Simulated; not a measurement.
Isolated molecules relaxed with PBE0-D4/def2-TZVP; ΔE leaves out vibrations. CCSD(T)/CBS is the MP2 limit (def2-TZVPP, def2-QZVPP) plus CCSD(T) − MP2 in def2-TZVPP, frozen cores. This one scheme is used for every species. Elements past krypton have def2 core potentials. For Sn outer-core shells are correlated without core-valence functions, which leaves a few kJ/mol of doubt a bond. One conformer a species, not always the lowest.

Consider the substitution at a C–Sn bond: `[CH3][SnH]([NH2])[Cl]` + `C#CN` → `C#CNC` + `[NH2][SnH2][Cl]`.

```csv
level,ΔE (kJ/mol)
HF/def2-TZVPP,46.3
MP2/def2-QZVPP,67.0
```

What does CCSD(T)/CBS give? (An estimate is asked.)

The calculation gave: +63.7 kJ/mol. The listed levels differ from it by -17.4, 3.3 kJ/mol.

Largest T1 diagnostic among the species: 0.012.

In def2-TZVPP, CCSD(T) changes the Hartree–Fock value by +11.5 kJ/mol (the triples alone add +0.8 kJ/mol) and MP2 changes it by +17.2 kJ/mol.

CCSD(T)/CBS has its own doubt, a few kJ/mol and more with outer-core shells, so smaller differences from it don't rank the levels.

Wall-clock times of runs on species here: CCSD(T)/def2-QZVPP single point (2 runs), 6.5 s to 2.9 min each. They ran on 2 threads of AMD EPYC 7R13 (where recorded), plus one NVIDIA H100 GPU for one of the runs. Some shared hosts and GPUs; development build.
